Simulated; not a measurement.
The numbers below are computed, except where a source is named.
Task: Ra+, configuration [Rn] 7s1. Code: a radial shooting solver on a logarithmic mesh with Libxc functionals. Model: scalar-relativistic Kohn-Sham, PBEsol, spin-polarised, spherical densities, finite nucleus; open shells are filled with parallel spins first (spin-orbit coupling, left out, can overturn this in heavy ions); Fermi nuclear charge, rms radius 5.7211 fm. Some entries of the table are withheld. Estimate them.

orbital,occ.,eigenvalue (eV),<1/r> (bohr^-1),r(max) (bohr)
1s up,1,-104091.6,113.4,0.008788
1s down,1,-104091.6,113.4,0.008788
2s up,1,-19137.19,26.71,0.05168
2s down,1,-19137.19,26.71,0.05168
2p up,3,-16137.15,22.83,0.04364
2p down,3,-16137.15,22.83,0.04364
3s up,1,-4751.479,9.878,0.1459
3s down,1,-4751.475,9.878,0.1459
3p up,3,-3908.210,8.772,0.1476
3p down,3,-3908.207,8.772,0.1476
3d up,5,-3123.432,8.180,0.1204
3d down,5,-3123.429,8.180,0.1204
4s up,1,-1169.570,4.293,0.3260
4s down,1,-1169.565,4.293,0.3260
4p up,3,-893.4847,3.815,0.3464
4p down,3,-893.4786,3.815,0.3464
4d up,5,-597.8815,3.443,0.3503
4d down,5,-597.8746,3.443,0.3503
4f up,7,-278.3059,3.087,0.3078
4f down,7,-278.2988,3.087,0.3078
5s up,1,-247.8697,1.892,0.6886
5s down,1,-247.8573,1.892,0.6886
5p up,3,-165.3023,1.634,0.7651
5p down,3,-165.2859,1.635,0.7651
5d up,5,-74.9137,1.322,0.8814
5d down,5,-74.8866,1.322,0.8813
6s up,1,-40.6745,0.7797,1.517
6s down,1,-40.6188,0.7806,1.517
6p up,3,-22.2845,0.6137,1.832
6p down,3,-22.1380,0.6178,1.829
7s up,1,-8.0326,(1),3.823
7s down,0,-7.2057,(2),3.787

Result: 
(1) 7s up <1/r> (bohr^-1): 0.2942
(2) 7s down <1/r> (bohr^-1): 0.2992

Run time: the calculation behind this took 0.23 s of wall time on one thread (processor not recorded).
